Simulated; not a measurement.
The praseodymium ion Pr+, 58 electrons, occupied as [Kr] 4d10 4f3 5p6 6s1 6p2 (not the ground configuration). Method: Dirac Kohn-Sham, OLYP, spin-unpolarised, spherical densities, finite nucleus; open shells fill j = l - 1/2 first; Fermi nuclear charge, rms radius 4.8919 fm; computed with a radial shooting solver on a logarithmic mesh with Libxc functionals.

Radial electron density D(r) = 4 pi r^2 rho(r):

```
   r/bohr * D(r) (the largest magnitude, 102, reaches the edge; | marks zero)
 0.002137 |     *
 0.002507 |      *
 0.002919 |        *
 0.003398 |          *
 0.003956 |             *
 0.004605 |                *
 0.005404 |                   *
 0.006291 |                       *
 0.007324 |                           *
 0.008527 |                               *
  0.01001 |                                   *
  0.01165 |                                      *
  0.01356 |                                        *
  0.01579 |                                          *
  0.01838 |                                          *
  0.02157 |                                        *
  0.02511 |                                       *
  0.02923 |                                     *
  0.03403 |                                     *
  0.03993 |                                      *
  0.04649 |                                          *
  0.05412 |                                               *
    0.063 |                                                    *
  0.07335 |                                                      *
  0.08607 |                                                    *
   0.1002 |                                               *
   0.1167 |                                          *
   0.1358 |                                        *
   0.1594 |                                         *
   0.1855 |                                             *
    0.216 |                                               *
   0.2514 |                                          *
   0.2927 |                                *
   0.3435 |                      *
   0.3999 |                 *
   0.4655 |                 *
    0.542 |                    *
    0.636 |                   *
   0.7404 |                *
   0.8619 |           *
    1.003 |       *
    1.168 |    *
    1.371 |   *
    1.596 |  *
    1.858 | *
    2.163 |*
    2.538 |*
    2.955 |*
     3.44 |*
    4.005 |*
    4.662 *
    5.471 *
    6.369 *
    7.414 *
    8.632 *
    10.13 *
    11.79 *
```

D(r) has 4 maxima, at r = 0.0168, 0.0745, 0.209, 0.582 bohr, and minima at 0.0327, 0.138, 0.423 bohr, inside which lie 2.02, 11.21, 29.09 electrons.

The calculation behind this took 0.13 s (wall time) on one thread (processor not recorded).
